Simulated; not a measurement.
**Which is lower?**

The two ends of one reaction step of CH₄NOSi, doublet (PBE0-D4/def2-TZVP).

A:

H1  (-1.070, -0.913, -1.523)
Si2  (0.553, 0.398, 0.083)
O3  (1.215, -0.863, 0.901)
C4  (-1.082, -0.130, -0.741)
N5  (-2.143, 0.392, -0.385)
H6  (0.240, 1.551, 0.959)
H7  (1.526, 0.747, -0.976)
H8  (0.761, -1.182, 1.682)
(Å)

B:

```csv
atom,x (Å),y (Å),z (Å)
H1,-0.1313,-1.9972,-2.2328
Si2,0.4893,0.5667,0.2074
O3,0.9779,-0.8668,0.8146
C4,-1.3329,0.5232,-0.1498
N5,-2.4678,0.4962,-0.3458
H6,0.6766,1.6969,1.1449
H7,1.1968,0.7700,-1.0687
H8,0.5913,-1.1889,1.6302
```

Basis: def2-TZVPP; cores frozen in the correlated methods; orbitals are unrestricted. B3LYP uses VWN-RPA correlation.

Question: Which structure is lower at CCSD(T), and by how much? (Judge from chemistry; the value comes from the calculation.)

Answer: Computed: A, by 22.73 kcal/mol (electronic energy, against the other). By their contacts, A is CH₄NOSi ([N][CH][SiH2][OH]) and B is a complex of CH₃NOSi ([N][C][SiH2][OH]) + H.

All methods give the same order:

```
      method  E(B) − E(A) (kcal/mol)
       SPW92                   32.38
      PBE-D4                   27.47
     BLYP-D4                   26.77
   r2SCAN-D4                   29.81
      B97M-V                   27.96
     PBE0-D4                   28.82
    B3LYP-D4                   28.20
  r2SCAN0-D4                   31.32
    BHLYP-D4                   29.93
CAM-B3LYP-D4                   28.03
     wB97X-V                   27.16
     wB97M-V                   25.52
      B2PLYP                   23.10
    PBE-QIDH                   23.92
  RPA on PBE                   22.94
          HF                   25.29
         MP2                    6.45
        CCSD                   24.18
     CCSD(T)                   22.73
```

T1 diagnostic: at most 0.033. ⟨S²⟩ of the unrestricted Hartree–Fock references: 0.75 to 0.92 (a pure state has 0.75). The unrestricted reference is spin-contaminated, which hurts MP2 most.

Labels in which every atom is bracketed show which atoms are joined, not bond orders.

For scale, one of the runs: CCSD(T)/def2-TZVPP, 191 basis functions, launched by `dft run in.yaml --threads 4 --pin off --events-out ev --progress --plain --max-ram 9574MiB`. Hardware: 4 CPU threads of an Arm Neoverse V1, shared host. Wall time 2.3 min; peak host memory 5.5 GiB.
